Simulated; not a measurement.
Cn I, 112 electrons, occupied as [Rn] 5f14 6d10 7s2 (a chosen configuration; the ground configuration is not known). Method: Dirac Kohn-Sham, PBE, spin-unpolarised, spherical densities, finite nucleus; Fermi nuclear charge, rms radius 6.07 fm (estimated from 0.836 A^(1/3) + 0.57 fm); computed with a radial shooting solver on a logarithmic mesh with Libxc functionals.

Spin-orbit splittings of the eigenvalues, e(l+1/2) - e(l-1/2), with zeta = 2 splitting/(2l+1) and mean radii in bohr:

shell,occ.,splitting (eV),zeta (eV),<r> j=l-1/2,<r> j=l+1/2
2p,6,10840,7227,0.03121,0.04461
3p,6,2619,1746,0.09862,0.1225
3d,10,447.7,179.1,0.1044,0.1109
4p,6,745.5,497.0,0.2246,0.2681
4d,10,120.4,48.18,0.2595,0.2710
4f,14,35.41,10.12,0.2503,0.2557
5p,6,212.9,142.0,0.4610,0.5467
5d,10,30.15,12.06,0.5783,0.6040
5f,14,6.314,1.804,0.7031,0.7201
6p,6,43.80,29.20,0.9940,1.232
6d,10,3.173,1.269,1.666,1.826

The calculation behind this needed 0.2 s of wall time on one thread (processor not recorded).
